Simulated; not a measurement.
The numbers below are computed, except where a source is named.
All-electron atom: Rn2+ in [Hg] 6p4. Level of theory: scalar-relativistic Kohn-Sham, PBE, spin-polarised, spherical densities, finite nucleus; open shells are filled with parallel spins first (spin-orbit coupling, left out, can overturn this in heavy ions); Fermi nuclear charge, rms radius 5.6915 fm (a radial shooting solver on a logarithmic mesh with Libxc functionals).

Radial electron density D(r) = 4 pi r^2 rho(r):

| r (bohr) | D(r) (e/bohr) | spin D(r) |
|---|---|---|
| 0.001436 | 25.46 | -0.0000810 |
| 0.00193 | 37.05 | -0.000101 |
| 0.002616 | 52.78 | -0.0000993 |
| 0.003517 | 71.50 | -0.0000214 |
| 0.004767 | 92.35 | 0.000273 |
| 0.006409 | 110.4 | 0.00106 |
| 0.008616 | 120.8 | 0.00292 |
| 0.01168 | 119.7 | 0.00694 |
| 0.0157 | 110.9 | 0.0140 |
| 0.02111 | 108.6 | 0.0239 |
| 0.02861 | 127.6 | 0.0322 |
| 0.03846 | 157.4 | 0.0282 |
| 0.05171 | 162.9 | 0.00764 |
| 0.07008 | 137.2 | -0.00345 |
| 0.09422 | 135.0 | 0.0318 |
| 0.1277 | 156.9 | 0.0565 |
| 0.1717 | 126.2 | 0.00433 |
| 0.2308 | 91.42 | 0.0418 |
| 0.3128 | 108.0 | 0.109 |
| 0.4206 | 84.34 | -0.00277 |
| 0.5655 | 41.87 | 0.166 |
| 0.7664 | 30.63 | 0.235 |
| 1.03 | 20.71 | -0.0448 |
| 1.385 | 9.950 | 0.499 |
| 1.877 | 5.236 | 1.26 |
| 2.524 | 2.453 | 0.926 |
| 3.421 | 0.5917 | 0.254 |
| 4.599 | 0.06273 | 0.0269 |
| 6.184 | 0.002088 | 0.000815 |

D(r) has 4 maxima, at r = 0.00972, 0.0466, 0.130, 0.326 bohr, and minima at 0.0192, 0.0822, 0.233 bohr, inside which lie 1.86, 10.89, 30.12 electrons.

Cost: the calculation behind this took 0.29 s of wall time on one thread (processor not recorded).
